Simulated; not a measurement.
Problem. The table gives one normalised radial function P(r) = r R(r) of Cm+ in [Rn] 5f5.5 6d1.5 7s2 (r in bohr). Calculated with a radial shooting solver on a logarithmic mesh with Libxc functionals: scalar-relativistic Kohn-Sham, PBE, spin-unpolarised, spherical densities, point nucleus.

r              P
0.002955   0.0000
0.003468   0.0000
0.004037   0.0000
0.004737   0.0000
0.005559   0.0000
0.006472   0.0000
0.007595   0.0001
0.008913   0.0001
0.01038    0.0002
0.01218    0.0004
0.01429    0.0006
0.01663    0.0011
0.01952    0.0019
0.02291    0.0033
0.02667    0.0054
0.0313     0.0091
0.03673    0.0152
0.04275    0.0242
0.05017    0.0387
0.05888    0.0605
0.06854    0.0903
0.08044    0.1335
0.09364    0.1873
0.1099     0.2571
0.129      0.3369
0.1501     0.4140
0.1762     0.4830
0.2067     0.5208
0.2407     0.5088
0.2824     0.4287
0.3315     0.2716
0.3859     0.0571
0.4528    -0.2151
0.5314    -0.4983
0.6186    -0.7373
0.726     -0.9184
0.8519    -1.0038
0.9918    -0.9948
1.164     -0.9077
1.366     -0.7681
1.59      -0.6135
1.866     -0.4520
2.172     -0.3167
2.549     -0.2029
2.991     -0.1204
3.482     -0.0676
4.087     -0.0333
4.796     -0.0145
5.583     -0.0057
6.552     -0.0018
7.689     -0.0005
8.951     -0.0001
10.5      0.0000

Which n and l does it have? It may be an empty orbital.

Solution. n = 5, l = 3: the number of nodes gives n - l - 1 = 1, the rise at small r (about r^(l+1), flatter next to the nucleus through relativity) gives l, and the extent must fit the shell. The curve is that of 5f. 5f: eigenvalue -20.729 eV, 1 radial node at r = 0.400 bohr, <r> = 1.15 bohr, 90 % of the charge inside 1.81 bohr.

Timing: the run behind this took 0.16 s on one thread (processor not recorded).
